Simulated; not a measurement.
Vertical singlet–triplet gap (eV) of eight compounds of closed-shell metals: PBE beside PBE0, computed with an electronic-structure code for isolated molecules in the bases named; differences from unrounded values. The eight are the first of their class met in an unordered collection, after screening for sound electronic states; none was chosen by its value. Functionals give these values as differences of separate SCF runs (ΔSCF), EOM-CCSD as a root; each molecule has one DFT geometry for both levels.

```csv
molecule,basis,PBE0,PBE,difference
"Zn(Cl)(SMe) (CH₃ClSZn), SMILES C[S][Zn][Cl]",def2-SVPD,4.33,4.06,-0.28
"Al(H)2(NMe2) (C2H8AlN), SMILES C[N](C)[AlH2]",def2-SVPD,4.07,4.04,-0.03
"Zn(SMe)(SeH) (CH4SSeZn), SMILES C[S][Zn][SeH]",def2-SVPD,4.37,3.91,-0.46
"Al(Cl)(Br)(NH2) (AlBrClH2N), SMILES [Al]([Cl])([Br])[NH2]",def2-SVPD,5.53,5.14,-0.38
"Zn(Me)(GeH3) (CH6GeZn), SMILES [CH3][Zn][GeH3]",def2-SVPD,4.55,4.39,-0.17
"Al(All)(Cl)(H) (C3H6AlCl), SMILES C(=C)[CH2][AlH][Cl]",def2-SVPD,3.78,3.79,0.00
"Cl₂GaH₃Si, SMILES [SiH3][Ga]([Cl])[Cl]",def2-SVPD,4.54,4.30,-0.24
"Al(H)(Me)(NCO) (C2H4AlNO), SMILES [CH3][AlH][N]=C=O",def2-SVPD,5.00,4.52,-0.49
```

PBE lies below PBE0 in 7 and above it in 0 of the eight; the mean signed difference is -0.26 and the largest -0.49 eV.
